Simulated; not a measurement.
Si4C. The state is a singlet with charge 0. Geometry B3LYP-D4/def2-SVP, basis def2-TZVP.

Cartesian coordinates in Å:
```
Si -1.3828 -0.7114 -0.4498
Si 0.5752 0.6202 1.7432
Si 0.8100 -1.1498 -1.3340
Si -0.6352 1.4830 -0.1461
C 0.6326 -0.2420 0.1866
```

```
run  HOMO (eV)  LUMO (eV)
  A      -6.02      -3.06
  B      -6.28      -3.00
  C      -5.67      -3.64
  D      -5.48      -3.65
```

B3LYP takes the VWN-RPA correlation. The structure comes from a short search, and lower isomers may exist.

Question: The runs used B3LYP, PBE, PBE0, r2SCAN. Estimate which is which.

Answer: A B3LYP (20 % exact exchange); B PBE0 (25 % exact exchange); C r2SCAN (0 % exact exchange); D PBE (0 % exact exchange). Exact exchange lowers occupied and raises empty levels; among semilocal functionals meta-GGAs tend to open the gap a little, and such runs are hard to tell apart. The gap grows from 1.83 eV (PBE) to 3.28 eV (PBE0).

Run times: 4 timed runs behind this (inputs of 5 atoms) took 1.9 to 4 s of wall time each, on 4 threads of Arm Neoverse V1. Among them: B3LYP-D4/def2-TZVP single point, 2.6 s. The hosts were shared, and the program was a development build.
